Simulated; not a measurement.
Reactions of C3H10OSi (`C[SiH](C)CO`).

Computed with an electronic-structure code on PBE0-D4/def2-TZVP structures; ΔE is electronic, products minus reactants. CCSD(T)/CBS adds triple-zeta CCSD(T) − MP2 to the extrapolated MP2 energy (def2 sets, frozen cores). This one scheme is used for every species, atoms too. No spin–orbit coupling; open shells (•) take unrestricted orbitals. Spin–orbit coupling would lower the free atoms: a little for C, O, Si. Bonds to Ga are less sure, by a few kJ/mol each and by 10 to 20 or more in all where they break to atoms, as the def2 sets lack core-valence functions. Scalar relativity is left out up to krypton. One conformer a species, not always the lowest.

Q: Order these by ΔE at CCSD(T)/CBS, lowest first. (Best estimate.)
A. `C[SiH](C)CO` → 3 C• + 10 H• + O• + Si•
B. `C[SiH](C)CO` → `[CH2]O`• + `C[SiH]C`•
C. `C[SiH](C)CO` + BH₃ → `B[SiH](C)CO` + CH₄
D. `C[SiH](C)CO` → `CO[SiH](C)C`
E. `C[SiH](C)CO` + HCl → `C[SiH](C)CCl` + H₂O
F. `C[SiH](C)CO` + `[NH2][GaH2]` → `C[SiH](C)[NH][GaH2]` + CH₃OH
G. `C[SiH](C)CO` + `NC=C=O` → `O=C=CNCO` + `C[SiH2]C`
H. `C[SiH](C)CO` + `O[SiH3]` → `C[SiH](C)O[SiH3]` + CH₃OH

A: H (-1.43 eV), D (-1.23 eV), F (-0.85 eV), E (-0.54 eV), C (+0.14 eV), G (+0.30 eV), B (+3.64 eV), A (+57.62 eV).

Largest T1 diagnostic: 0.016, for `[CH2]O`•.

Wall-clock times of runs on species here: PBE0-D4/def2-TZVP vibrational analysis (14 runs), 0.8 s to 4.5 min each. They ran on 2 to 4 threads of various AMD EPYC and Arm Neoverse processors (where recorded), plus one NVIDIA H100 GPU for one of the runs. Some shared hosts and GPUs; development build.
